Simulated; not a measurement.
A structure relaxed at r2SCAN-D4/def2-SVP, charge 0, singlet:

Cartesian coordinates in Å:
```
Ag -0.304 0.823 -0.762
C -0.113 2.099 -2.301
O 0.018 2.818 -3.169
C -0.471 -0.480 0.807
C 0.484 -1.333 1.225
H -1.413 -0.510 1.379
H 1.468 -1.406 0.744
H 0.332 -2.011 2.079
```

Question: Give its formula, name or SMILES and point group.

Answer: Ag(CO)(vinyl) (C₃H₃AgO). Point group Cs (tolerance 0.1 Å).

Question: Summarise the bond lengths by kind (pairs closer than 1.2 times the sum of covalent radii, bridged metal pairs left out).

Answer: 2 × Ag–C 2.01 to 2.05 Å; 1 × C–O 1.13 Å; 1 × C–C 1.35 Å; 3 × C–H 1.10 Å. The metal has 2 neighbours: C 2.01 Å, C 2.05 Å.

In the def2 sets Ag takes a core potential; there is no spin–orbit coupling.

The r2SCAN-D4/def2-SVP relaxation behind this (8 atoms in its input) took 25 s (wall time) on 4 threads of Arm Neoverse V2. The host was shared, so the time is rough. The program was a development build.
